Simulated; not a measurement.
Consider the ligand exchange at the Sn–N bond: `CC[N](CC)[Sn]([CH3])([CH3])[CH3]` + HCl → `[CH3][Sn]([CH3])([CH3])[Cl]` + `CCNCC`.

Gas-phase electronic energies from the program, PBE0-D4/def2-TZVP geometries. CBS: MP2 limit from def2 TZ/QZ plus the TZ coupled-cluster correction, frozen cores. This one scheme is used for every species. DFT in def2-TZVPP. B3LYP here is the variant with VWN-RPA as its local correlation; programs differ in this. def2 core potentials past Kr. For Sn outer-core shells are correlated without core-valence functions, which leaves a few kJ/mol of doubt a bond. One conformer a species, not always the lowest.

`CC[N](CC)[Sn]([CH3])([CH3])[CH3]`:

Cartesian coordinates in Å:
```
C -1.782 -0.684 -2.025
C -1.562 -1.247 -0.633
N -0.927 -0.293 0.251
C -1.177 -0.534 1.656
C -1.051 0.730 2.486
Sn 0.980 0.301 -0.258
C 0.846 2.330 -0.920
C 2.265 0.115 1.454
C 1.734 -0.982 -1.809
H -2.382 0.227 -1.972
H -2.297 -1.409 -2.660
H -0.838 -0.437 -2.519
H -1.022 -2.210 -0.711
H -2.543 -1.500 -0.207
H -0.536 -1.323 2.093
H -2.204 -0.909 1.756
H -0.040 1.145 2.447
H -1.741 1.492 2.119
H -1.276 0.528 3.537
H 0.174 2.390 -1.777
H 1.826 2.714 -1.208
H 0.443 2.949 -0.118
H 1.899 -0.663 2.125
H 2.324 1.054 2.005
H 3.267 -0.157 1.120
H 1.555 -0.554 -2.796
H 2.809 -1.112 -1.675
H 1.257 -1.962 -1.761
```

HCl:

```xyz
2

Cl   -0.130   -0.623    0.056
H     0.130    0.623   -0.056
```

`[CH3][Sn]([CH3])([CH3])[Cl]`:

Cartesian coordinates in Å:
```
C 1.241 0.544 1.564
Sn 0.265 -0.023 -0.246
C -0.593 -1.975 -0.178
C -1.061 1.466 -1.004
Cl 1.991 -0.173 -1.846
H 1.747 1.499 1.422
H 0.514 0.640 2.372
H 1.978 -0.212 1.834
H -0.977 -2.239 -1.163
H -1.410 -2.004 0.545
H 0.168 -2.698 0.113
H -1.905 1.602 -0.326
H -1.432 1.161 -1.982
H -0.528 2.412 -1.106
```

`CCNCC`:

Z-matrix (Å, degrees):
```
C
C 1 1.524
H 1 1.094 2 110.9
H 1 1.093 2 110.7 3 -119.5
H 1 1.092 2 111.9 3 120.5
N 2 1.449 1 116.5 3 -58.6
H 2 1.096 1 109.4 3 179.3
H 2 1.095 1 109.2 3 63.6
C 6 1.448 2 115.4 1 -63.7
H 6 1.014 2 110.1 1 61.3
C 9 1.514 6 110.7 2 -176.5
H 9 1.096 6 107.4 2 -56.8
H 9 1.103 6 113.6 2 60.3
H 11 1.092 9 110.6 6 57.4
H 11 1.092 9 111.0 6 178.3
H 11 1.094 9 110.9 6 -62.2
```

```
             level  ΔE (kcal/mol)  difference from CCSD(T)/CBS
            PBE-D4          -29.3                         -1.9
          B3LYP-D4          -30.1                         -2.7
           ωB97M-V          -29.9                         -2.5
            B2PLYP          -32.5                         -5.1
               PBE          -33.3                         -5.9
             B3LYP          -36.2                         -8.8
SCS-MP2/def2-TZVPP          -28.1                         -0.7
CCSD(T)/def2-TZVPP          -26.7                          0.7
      HF/CBS(def2)          -41.4                        -14.0
     MP2/CBS(def2)          -26.9                          0.5
       CCSD(T)/CBS          -27.4                            0
```

Largest T1 diagnostic among the species: 0.011.

In def2-TZVPP, CCSD(T) changes the Hartree–Fock value by +14.7 kcal/mol (the triples alone add +2.0 kcal/mol) and MP2 changes it by +15.2 kcal/mol. From PBE to PBE0 (25 % exact exchange), in def2-TZVPP and without D4, ΔE moves by −1.1 kcal/mol. The D4 term adds +6.1 kcal/mol with B3LYP and +3.7 kcal/mol with PBE0; it sums over pairs of atoms, weighted by their polarisabilities, and B3LYP, whose exchange is more repulsive, gets the larger term.

CCSD(T)/CBS has its own doubt, a few kJ/mol and more with outer-core shells, so smaller differences from it don't rank the levels.

Wall times of runs on species here (2 to 28 atoms): PBE0-D4/def2-TZVPP single point (4 runs), 0.2 to 14 s each on 2 to 6 threads, plus one NVIDIA H100 GPU for 2 of the runs; PBE-D4/def2-TZVPP single point (4 runs), 0.25 to 11 s each on 2 to 6 threads, plus one NVIDIA H100 GPU for 2 of the runs; wB97M-V/def2-TZVPP single point (4 runs), 0.8 to 14 s each on 2 to 6 threads, plus one NVIDIA H100 GPU for 2 of the runs; B97M-V/def2-TZVPP single point (3 runs), 0.7 to 16 s each on 2 to 4 threads, plus one NVIDIA H100 GPU for one of the runs; PBE0-D4/def2-TZVP vibrational analysis (3 runs), 1.5 s to 4 min each on 2 to 4 threads, plus one NVIDIA H100 GPU for one of the runs; CCSD(T)/def2-TZVPP single point (4 runs), 0.25 s to 18 min each on 2 to 6 threads, plus one NVIDIA H100 GPU for 2 of the runs. They ran on AMD EPYC 7R13 or Arm Neoverse V2 (where recorded). Some hosts and some GPUs were shared with other jobs. The program was a development build.
